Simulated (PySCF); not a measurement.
## AtH₅: fields on a plane

All numbers come from PBE0/[At def2-TZVP with ECP60, H def2-TZVP], scalar-relativistic core potentials, density fitting, no spin–orbit coupling, PySCF.

The singlet minimum has At–H 1.722 Å, At–H 1.936 Å (×4); H–At–H 81.7° (×4), H–At–H 88.8° (×4), H–At–H 163.5° (×2).

The plane holds At1 at (0.00, 0.00), H2 at (1.72, 0.00), H3 at (0.28, 1.92), H5 at (0.28, -1.92) Å. Columns run from x = -1.95 to 4.05 Å, rows from y = 4.35 (top) to -4.05 Å, in steps of 0.3 Å. Other isomers or separated fragments may lie lower. Core electrons replaced by a potential are absent, the electrostatic potential uses the reduced nuclear charge, and values within about 0.7 Å of such atoms have no physical meaning.

Question: Give the electron density (e/Å³) (cut at 5 e/Å³). Lower edges of the bins (e/Å³): '_' 0.000, '.' 0.030, ':' 0.076, '-' 0.151, '=' 0.268, '+' 0.455, '*' 0.750, '#' 1.218, '%' 1.960, '@' 3.136; top 5.00, each point printed twice.

Answer: 
```
__________________________________________
__________________________________________
__________________________________________
__________________________________________
__________________________________________
__________..........______________________
________....::----::..____________________
________..::==++++--::..__________________
________::--++####==--..__________________
______..::--++****==--..__________________
______..::==++++++==--....________________
____..::==++++**++==--::....______________
__..::==++##%%%%##++==----::..____________
__..--++##@@@@@@@@##++++++==::..__________
__::--++%%@@@@@@@@%%****##**--..__________
__::--++%%@@@@@@@@%%****##**--..__________
__..--++##@@@@@@@@##++++++==::..__________
__..::==++##%%%%##++==----::..____________
____..::==++++**++==--::....______________
______..::==++++++==--....________________
______..::--++****==--..__________________
________::--++####==--..__________________
________..::==++++--::..__________________
________....::----::..____________________
__________..........______________________
__________________________________________
__________________________________________
__________________________________________
__________________________________________
```

Question: Give the electrostatic potential (V) (cut at 20 V). Every second row and column.

Answer: 
```
 0.0 -0.1 -0.2 -0.3 -0.3 -0.3 -0.2 -0.1 -0.1  0.0  0.0
 0.0 -0.1 -0.3 -0.4 -0.4 -0.4 -0.3 -0.2 -0.1  0.0  0.0
 0.1 -0.1 -0.3 -0.4 -0.4 -0.5 -0.4 -0.2 -0.1  0.0  0.0
 0.3  0.1  0.0  1.4  2.8  0.1 -0.3 -0.1  0.0  0.1  0.1
 0.7  0.8  1.0 10.4 20.0  1.6  0.1  0.2  0.2  0.2  0.2
 1.4  2.4  4.5  8.2  8.5  2.8  1.2  0.8  0.6  0.4  0.2
 2.1  5.3 19.5 20.0 20.0 10.0  4.5  2.6  1.1  0.6  0.3
 2.5  8.0 20.0 20.0 20.0 20.0 20.0  8.2  1.7  0.7  0.4
 2.4  6.9 20.0 20.0 20.0 16.0 12.1  4.9  1.4  0.6  0.4
 1.8  3.7  9.7 19.1 14.9  5.4  2.3  1.4  0.8  0.5  0.3
 1.0  1.4  2.1  8.2 20.0  1.9  0.5  0.5  0.4  0.3  0.2
 0.5  0.4  0.4  5.4 14.0  0.8 -0.1  0.0  0.1  0.1  0.1
 0.2  0.0 -0.3  0.0  0.2 -0.4 -0.4 -0.1  0.0  0.0  0.0
 0.1 -0.1 -0.3 -0.5 -0.5 -0.5 -0.3 -0.2 -0.1  0.0  0.0
 0.0 -0.1 -0.2 -0.3 -0.4 -0.3 -0.2 -0.2 -0.1  0.0  0.0
```

Spin–orbit coupling, left out here, can matter for elements this heavy.

The PySCF run behind this (6 atoms in its input) took 0.7 s of wall time on 2 threads of Arm Neoverse V1. The host was shared with other jobs.
